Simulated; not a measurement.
Species: Po III. Configuration: [Hg] 6p2. Calculated with a radial shooting solver on a logarithmic mesh with Libxc functionals: scalar-relativistic Kohn-Sham, PBE, spin-unpolarised, spherical densities, finite nucleus; Fermi nuclear charge, rms radius 5.5628 fm.

Unscreened Slater integrals over Kohn-Sham orbitals (hartree).

integral      value
F0(6p,6p)   0.36340
F2(6p,6p)   0.19877
F0(6p,6s)   0.39995
G1(6p,6s)   0.24838
F0(6p,5d)   0.44548
F2(6p,5d)   0.14321
G1(6p,5d)  0.052158
G3(6p,5d)  0.045623
F0(6p,5p)   0.45735
F2(6p,5p)   0.11217
G0(6p,5p)  0.019094
G2(6p,5p)  0.025989
F0(6s,6s)   0.45641
F0(6s,5d)   0.53890
G2(6s,5d)   0.10824
F0(6s,5p)   0.55979
G1(6s,5p)  0.044680
F0(5d,5d)   0.77205
F2(5d,5d)   0.40604
F4(5d,5d)   0.27262
F0(5d,5p)   0.85452
F2(5d,5p)   0.43656
G1(5d,5p)   0.53549
G3(5d,5p)   0.33459
F0(5p,5p)   0.97618
F2(5p,5p)   0.52722

Derived for the open shells (J is the average intra-shell exchange parameter used in DFT+U). 6p: J = F2/5 = 0.03975 hartree.

Cost: the calculation behind this took 0.15 s of wall time on one thread (processor not recorded).
